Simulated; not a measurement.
**Cost against result**

Saddle point of CH4AlBrCl2, singlet (CH₃AlCl₂ ([CH3][Al]([Cl])[Cl]) + HBr → AlBrCl₂ ([Cl][Al]([Cl])[Br]) + CH₄; bonds formed: C2–H5; dative contacts that become bonds: Al1–Br6; bonds broken: Al1–C2, H5–Br6), PBE0-D4/def2-TZVP structure:

```csv
atom,x (Å),y (Å),z (Å)
Al1,-0.7084,0.0329,-0.7198
C2,0.3898,-0.4530,0.8884
Cl3,-0.5836,-1.3224,-2.3063
Cl4,-2.5280,0.9663,-0.2870
H5,0.9321,0.8394,-0.0527
Br6,1.0004,1.9068,-1.1975
H7,0.4104,0.2212,1.7473
H8,1.3696,-0.9143,0.7475
H9,-0.2823,-1.2770,1.1800
```

Barriers are electronic and count from the start structure reached by relaxing down the imaginary mode.

Program: an electronic-structure code. Basis: as named in each row. Cores are frozen in the correlated methods. Filled d shells of the heavier atoms are correlated. The def2 sets are not built for correlating such inner shells, so the correlated values are less sure here. B3LYP uses VWN-RPA correlation. Extrapolation: Hartree–Fock as exp(−7.88 √X), correlation as X^−2.97.

Times are rough, for one single point on 8 threads of a shared host (Arm Neoverse V1).

The estimate by CCSD(T) at an estimated basis limit (MP2 extrapolated from triple and quadruple zeta, plus CCSD(T) − MP2 in triple zeta) is 51.0 kJ/mol.

```tsv
method	basis	time (s)	barrier (kJ/mol)	method less estimate
HF	STO-3G	under 1	163.5	112.5
PBE-D4	STO-3G	under 1	70.1	19.1
SPW92	def2-SVP	under 1	9.6	-41.4
PBE-D4	def2-SVP	under 1	26.9	-24.1
B3LYP-D4	6-31G	under 1	69.2	18.2
PBE0-D4	def2-SVP	under 1	38.7	-12.3
SPW92	def2-TZVPP	under 1	12.4	-38.6
BLYP-D4	def2-TZVPP	1	40.3	-10.7
PBE-D4	def2-TZVPP	2	27.7	-23.3
B3LYP-D4	def2-TZVPP	2	47.0	-4.1
BHLYP-D4	def2-TZVPP	2	59.2	8.2
CAM-B3LYP-D4	def2-TZVPP	3	52.4	1.4
PBE0-D4	def2-TZVPP	3	37.1	-13.9
r2SCAN-D4	def2-TZVPP	3	30.4	-20.7
RPA on PBE	def2-TZVPP	3	54.3	3.3
wB97M-V	def2-SVP	4	52.3	1.3
r2SCAN0-D4	def2-TZVPP	4	38.5	-12.6
B2PLYP	def2-TZVPP	4	49.7	-1.3
PBE-QIDH	def2-TZVPP	4	44.3	-6.7
CCSD(T)	def2-SVP	4	61.9	10.9
wB97X-V	def2-TZVPP	6	53.5	2.5
wB97M-V	def2-TZVPP	7	52.5	1.5
B97M-V	def2-TZVPP	8	47.2	-3.8
MP2	def2-QZVPP	15	44.4	-6.6
CCSD(T)	def2-TZVPP	140	52.5	1.5
```

All methods are single points on the PBE0-D4 structures.

T1 diagnostic: at most 0.008.

Labels in which every atom is bracketed show which atoms are joined, not bond orders.
